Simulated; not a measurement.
Removal energies from the bohrium ion Bh9+, [Hg] 5f14 6p(1/2: 2, 3/2: 2), by Delta-SCF beside the eigenvalue of the level emptied. Method: Dirac Kohn-Sham, PBE, spin-unpolarised, spherical densities, finite nucleus; Fermi nuclear charge, rms radius of each element as measured or else 0.836 A^(1/3) + 0.57 fm; computed with a radial shooting solver on a logarithmic mesh with Libxc functionals. Sub-shells are occupied by j as written (lower j first in brackets).

removed from	final configuration	Delta-SCF (eV)	-eigenvalue (eV)
6p3/2	[Hg] 5f14 6p(1/2: 2, 3/2: 1)	162.74	154.10
5f7/2	[Hg] 5f(5/2: 6, 7/2: 7) 6p(1/2: 2, 3/2: 2)	169.58	157.57
5f5/2	[Hg] 5f(5/2: 5, 7/2: 8) 6p(1/2: 2, 3/2: 2)	174.00	161.84
6p1/2	[Hg] 5f14 6p(1/2: 1, 3/2: 2)	196.03	186.19

Cost: 5 timed runs behind this took 0.17 to 0.18 s of wall time each (median 0.18 s), on one thread (processor not recorded).
